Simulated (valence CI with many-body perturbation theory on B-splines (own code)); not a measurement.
# Ac⁵⁸⁺: magnetic and hyperfine properties of the levels

Computed by relativistic CI+MBPT: three valence electrons over a frozen Dirac-Fock core [Ar] 3d10, radial functions for each j: 11 s, 11 p, 10 d, 8 f, 5 g, 2 h, with the one-electron correlation potential Σ1, the two-electron term Σ2, the three-electron term Σ3, Breit, model QED; selected CI, second order for the rest, scaled by the run's own slope (own B-spline code, finite nucleus).

The last digits are not significant, and no measured levels were compared; by estimate large intervals hold to a few tenths of a per cent, small ones and those within an open d or f shell to about a per cent.

A/g_I is the dipole constant over the nuclear g factor μ/I (μ in nuclear magnetons, uniformly magnetised nucleus), B/Q the quadrupole constant per barn. Both hold the static response of the core; the bare values leave it out. Large factors of s and p1/2 electrons are usually good to 5 to 10 %; those of open d and f shells near neutrality can be off by tens of per cent, and small factors of p3/2, d and f electrons come from cancelling terms and can be off by a factor of two or in sign, in half-filled shells by more. B is blank for J = 1/2, where it vanishes, and for nearly pure S terms. Energies count from the lowest level.

Levels are named by their leading jj configuration (3d3/2^4 stands for four electrons in 3d with j = 3/2), which in mixed levels can hold well under half, so a name can repeat and another be missing. Letters in brackets count levels of one name in rising energy.

| Level | E (Ry) | g | A/g_I (MHz) | A/g_I bare | B/Q (MHz/b) | B/Q bare |
| --- | --- | --- | --- | --- | --- | --- |
| (4s^2 4p1/2) J=1/2 | 0.000 | 0.654 | 1540000 | 1500000 |  |  |
| (4s 4p1/2^2) J=1/2 | 10.168 | 2.092 | 4450000 | 4320000 |  |  |
| (4s^2 4p3/2) J=3/2 | 19.404 | 1.326 | 126000 | 121000 | 265000 | 258000 |
| (4s 4p1/2 4p3/2) J=3/2 [a] | 28.218 | 1.635 | 963000 | 936000 | 215000 | 210000 |
| (4s 4p1/2 4p3/2) J=5/2 | 29.055 | 1.339 | 1270000 | 1230000 | 220000 | 214000 |
| (4s 4p1/2 4p3/2) J=3/2 [b] | 30.179 | 1.001 | 65200 | 63100 | 142000 | 138000 |
| (4s 4p1/2 4p3/2) J=1/2 | 30.356 | 1.277 | -1750000 | -1710000 |  |  |
| (4s^2 4d3/2) J=3/2 | 35.336 | 0.804 | 48100 | 48700 | 46300 | 46000 |
| (4s^2 4d5/2) J=5/2 | 39.190 | 1.199 | 41700 | 41800 | 46600 | 46100 |
| (4p1/2^2 4p3/2) J=3/2 | 40.288 | 1.316 | 129000 | 126000 | 249000 | 243000 |
| (4s 4p1/2 4d3/2) J=3/2 [a] | 43.362 | 0.507 | -390000 | -378000 | 50200 | 49600 |
| (4s 4p1/2 4d3/2) J=5/2 | 44.140 | 1.024 | 1220000 | 1190000 | 25200 | 25400 |
| (4s 4p1/2 4d3/2) J=1/2 | 45.383 | 0.413 | -1890000 | -1840000 |  |  |
| (4s 4p1/2 4d3/2) J=3/2 [b] | 45.588 | 1.264 | 1210000 | 1180000 | 33000 | 32400 |
| (4s 4p3/2^2) J=5/2 | 48.134 | 1.439 | 994000 | 966000 | 52400 | 51100 |
| (4s 4p1/2 4d5/2) J=5/2 [a] | 48.155 | 1.361 | 425000 | 415000 | 48400 | 47800 |
| (4s 4p1/2 4d5/2) J=7/2 | 48.764 | 1.238 | 866000 | 843000 | 16500 | 16800 |
| (4s 4p1/2 4d5/2) J=5/2 [b] | 49.336 | 1.033 | -12800 | -10800 | 55100 | 54200 |
| (4s 4p1/2 4d5/2) J=3/2 | 49.498 | 1.110 | -1080000 | -1050000 | 21700 | 21600 |
| (4s 4p3/2^2) J=1/2 | 49.731 | 1.940 | 4480000 | 4360000 |  |  |
| (4s 4p3/2^2) J=3/2 | 50.039 | 1.195 | -741000 | -721000 | -38000 | -37100 |
| (4p1/2^2 4d3/2) J=3/2 | 55.105 | 0.780 | 63200 | 61900 | 48000 | 47600 |
| (4s^2 4f5/2) J=5/2 | 55.519 | 0.851 | 5330 | 6750 | 18200 | 16600 |
| (4s^2 4f7/2) J=7/2 | 56.782 | 1.139 | 17500 | 18200 | 17000 | 14700 |
| (4p1/2 4p3/2^2) J=3/2 | 59.337 | 1.440 | -151000 | -147000 | 16700 | 16300 |
| (4p1/2 4p3/2^2) J=5/2 | 59.456 | 1.179 | 423000 | 411000 | 15400 | 15000 |
| (4p1/2^2 4d5/2) J=5/2 | 59.735 | 1.191 | 4860 | 7470 | 40200 | 39800 |
| (4p1/2 4p3/2^2) J=1/2 | 60.200 | 0.657 | 1540000 | 1500000 |  |  |
| (4s 4p3/2 4d3/2) J=3/2 [a] | 63.576 | 1.293 | 537000 | 522000 | -4760 | -5140 |
| (4s 4p3/2 4d3/2) J=1/2 [a] | 63.589 | 2.253 | 2180000 | 2120000 |  |  |
| (4s 4p3/2 4d3/2) J=5/2 [a] | 63.608 | 1.239 | 655000 | 637000 | 94500 | 91900 |
| (4s 4p3/2 4d3/2) J=7/2 | 63.988 | 1.233 | 705000 | 687000 | 280000 | 273000 |
| (4s 4p1/2 4f5/2) J=5/2 [a] | 64.440 | 0.712 | -257000 | -249000 | 13300 | 11800 |
| (4s 4p1/2 4f5/2) J=7/2 | 65.057 | 1.000 | 829000 | 807000 | -11300 | -12100 |
| (4s 4p3/2 4d3/2) J=3/2 [b] | 65.102 | 0.979 | 181000 | 177000 | -143000 | -139000 |
| (4s 4p1/2 4f5/2) J=5/2 [b] | 65.490 | 1.057 | 580000 | 565000 | 36700 | 35000 |
| (4s 4p1/2 4f5/2) J=3/2 | 65.549 | 0.641 | -1170000 | -1140000 | -2930 | -3490 |
| (4s 4p3/2 4d3/2) J=5/2 [b] | 65.713 | 0.951 | -248000 | -241000 | 174000 | 171000 |
| (4s 4p3/2 4d3/2) J=1/2 [b] | 65.730 | 0.583 | 803000 | 783000 |  |  |
| (4s 4p1/2 4f7/2) J=7/2 [a] | 65.823 | 1.218 | 205000 | 201000 | 9860 | 7670 |

Q: Take the isotope of mass number 227, with I = 3/2, μ = 1.1 μN and Q = 1.74 b. What is the hyperfine structure of (4s 4p1/2 4p3/2) J=3/2 [a]?

A: From the table A = 706000 MHz, B = 375000 MHz. Shifts from the centre of gravity in MHz: F = 0: -2180000, F = 1: -1850000, F = 2: -811000, F = 3: 1680000.

Run time: a run of the calculation behind this took 1.7 min (wall time) on one thread of Arm Neoverse V1. The host was shared with other jobs.
